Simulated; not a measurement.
`CS[SiH2][AlH][NH2]` + `C#C[SeH]` → `[NH2][AlH][SiH3]` + `CSC#C[SeH]`  (redistribution)

Calculated with an electronic-structure code (gas phase, PBE0-D4/def2-TZVP geometries, no zero-point term in ΔE). CCSD(T)/CBS is the MP2 limit (def2-TZVPP, def2-QZVPP) plus CCSD(T) − MP2 in def2-TZVPP, frozen cores. Functionals use def2-TZVPP. B3LYP here is the variant with VWN-RPA as its local correlation; programs differ in this. For Se outer-core shells are correlated without core-valence functions, which leaves a few kJ/mol of doubt a bond. Scalar relativity is left out up to krypton. Each species was taken in one conformer, which may not be the lowest.

CCSD(T)/CBS gives +74.0 kJ/mol.

Another level gave +67.1 kJ/mol. Which?
A. revPBE-D4/def2-TZVPP
B. revPBE/def2-TZVPP
C. ωB97X-V/def2-TZVPP
D. B3LYP-D4/def2-TZVPP

C. ωB97X-V 67.1, B3LYP-D4 61.7, revPBE 49.5, revPBE-D4 56.1 kJ/mol.

Largest T1 diagnostic among the species: 0.013.

From r2SCAN to r2SCAN0 (25 % exact exchange), in def2-TZVPP and without D4, ΔE moves by +4.9 kJ/mol. Leaving LDA and LC-ωPBE aside and taking each functional with its dispersion term where it has one, the values, not all of them listed here, spread over 15.4 kJ/mol, from PBE-D4 to ωB97M-V.

CCSD(T)/CBS has its own doubt, a few kJ/mol and more with outer-core shells, so smaller differences from it don't rank the levels.

Wall times of runs on species here (5 to 13 atoms): revPBE-D4/def2-TZVPP single point (4 runs), 1.1 to 2.3 s each; B3LYP-D4/def2-TZVPP single point (4 runs), 2 to 8.5 s each; wB97M-V/def2-TZVPP single point (4 runs), 5.5 to 20 s each; PBE0-D4/def2-TZVP vibrational analysis (4 runs), 39 s to 3 min each. They ran on 2 to 4 threads of AMD EPYC 7B13 or Arm Neoverse V2 (where recorded). Some hosts were shared, and the program was a development build.
